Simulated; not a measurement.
Reactions of `C[SiH2]C1N=CO1`.

Program: an electronic-structure code. Geometries: PBE0-D4/def2-TZVP. ΔE: electronic, gas phase. CCSD(T)/CBS adds triple-zeta CCSD(T) − MP2 to the extrapolated MP2 energy (def2 sets, frozen cores). This one scheme is used for every species, atoms too. Double bonds are as drawn, so ΔE can hold a change between cis and trans. Functionals use def2-TZVPP. B3LYP here is the variant with VWN-RPA as its local correlation; programs differ in this. Open shells (•) are unrestricted, without spin–orbit coupling. Spin–orbit coupling would lower the free atoms: a little for C, O, Si. Bonds to Ge are less sure, by a few kJ/mol each and by 10 to 20 or more in all where they break to atoms, as the def2 sets lack core-valence functions. Scalar relativity is left out up to krypton. Each species was taken in one conformer, which may not be the lowest.

```json
{"reaction": "`C[SiH2]C1N=CO1` + `NCF` → `C[SiH2]NCF` + `C1=NCO1`", "B3LYP-D4 (kJ/mol)": "-49"}
{"reaction": "`C[SiH2]C1N=CO1` + `F/C=C/Cl` → `C[SiH2]/C(Cl)=C\\F` + `C1=NCO1`", "B3LYP-D4 (kJ/mol)": "-16"}
{"reaction": "`C[SiH2]C1N=CO1` + `[OH][GeH3]` → `C[SiH2][O][GeH3]` + `C1=NCO1`", "B3LYP-D4 (kJ/mol)": "-114"}
{"reaction": "`C[SiH2]C1N=CO1` + `[OH][GeH3]` → `C[SiH2][GeH2][OH]` + `C1=NCO1`", "B3LYP-D4 (kJ/mol)": "-19"}
{"reaction": "`C[SiH2]C1N=CO1` + H₂ → `C1=NCO1` + `C[SiH3]`", "B3LYP-D4 (kJ/mol)": "-25"}
{"reaction": "`C[SiH2]C1N=CO1` → 3 C• + 7 H• + N• + O• + Si•", "B3LYP-D4 (kJ/mol)": "5016"}
{"reaction": "`C[SiH2]C1N=CO1` + `CN[SiH3]` → `C[SiH2]N(C)[SiH3]` + `C1=NCO1`", "B3LYP-D4 (kJ/mol)": "-62"}
{"reaction": "`C[SiH2]C1N=CO1` → `C1=NCO1` + `C[SiH]`", "B3LYP-D4 (kJ/mol)": "225"}
{"reaction": "`C[SiH2]C1N=CO1` + GeH₄ → `[GeH3][CH]1N=CO1` + `C[SiH3]`", "B3LYP-D4 (kJ/mol)": "15"}
{"reaction": "`C[SiH2]C1N=CO1` + NH₃ → `C[SiH2]N` + `C1=NCO1`", "B3LYP-D4 (kJ/mol)": "-49"}
```

(1) Give the CCSD(T)/CBS values in the same order. (Best estimate.)

Largest T1 diagnostic: 0.015, for `C1=NCO1`.

## Answers

(1) Computed: -49, -17, -114, -17, -23, 5010, -64, 231, 12, -49 kJ/mol.

Wall times of runs on species here (2 to 16 atoms): PBE0-D4/def2-TZVPP single point (18 runs), 0.05 to 11 s each on 2 to 4 threads, plus one NVIDIA H100 GPU for 2 of the runs; PBE0-D4/def2-TZVP vibrational analysis (15 runs), 0.15 s to 9.8 min each on 2 to 4 threads, plus one NVIDIA H100 GPU for one of the runs. They ran on various AMD EPYC, Arm Neoverse and Intel Xeon processors (where recorded). Some hosts and some GPUs were shared with other jobs. The program was a development build.
